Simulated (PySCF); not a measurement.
Q: What does the PBE0-D3(BJ)/def2-SVP structure of `C=Cc1cccc(C2CC2)c1` look like in three dimensions?

A: 
```xyz
23
C11H12 angstrom
C      4.1958    0.2331   -0.5745
C      2.9217    0.4225   -0.9375
C      1.7176    0.1056   -0.1588
C      1.7629   -0.4784    1.1162
C      0.5853   -0.7514    1.8015
C     -0.6537   -0.4519    1.2373
C     -0.7329    0.1308   -0.0337
C     -2.0293    0.4708   -0.6759
C     -3.2558   -0.3805   -0.4685
C     -3.1927    0.9815    0.1363
C      0.4619    0.3983   -0.7090
H      4.4725   -0.1997    0.3906
H      5.0153    0.5100   -1.2413
H      2.7258    0.8640   -1.9214
H      2.7233   -0.7219    1.5746
H      0.6300   -1.2071    2.7938
H     -1.5643   -0.6779    1.7983
H     -1.9189    0.9082   -1.6723
H     -3.9131   -0.5437   -1.3265
H     -3.1552   -1.2483    0.1894
H     -3.8059    1.7772   -0.2946
H     -3.0448    1.0647    1.2168
H      0.4167    0.8536   -1.7028
```

Any rigid rotation of these coordinates is as good. Atoms count from 1 in this order. The C–C distances run from 1.338 Å (C1=C2, drawn double) to 1.508 Å (C8–C10, drawn single), a spread of 0.170 Å. The 6-membered ring C3–C4–C5–C6–C7–C11 has internal angles of 118.0° to 122.4° (sum 720°, against 720° for a flat polygon); it is planar, 0.00 Å rms from its mean plane, widest ring torsion 0°. The 3-membered ring C8–C9–C10 has internal angles of 59.3° to 60.4°. Of the pairs four or more bonds apart, H12···H15 is among the closest relative to their van der Waals radii: 2.18 Å, 91 % of the sum of Bondi's values.

Bonds between heavy atoms (Å): C1=C2 1.338, C2–C3 1.469, C3–C4 1.403, C4–C5 1.390, C5–C6 1.394, C6–C7 1.400, C7–C8 1.486, C8–C9 1.507, C9–C10 1.492, C7–C11 1.398, C3–C11 1.402, C8–C10 1.508.

Theory: PBE0-D3(BJ)/def2-SVP geometry optimisation, gas phase (PySCF).

Stationary, but not proved a minimum. One conformer, not necessarily the lowest (C1–C2–C3–C4 -1°, C6–C7–C8–C9 -34°).

The run took about 3 min of CPU time (one thread, shared machine). This is the geometry optimisation.
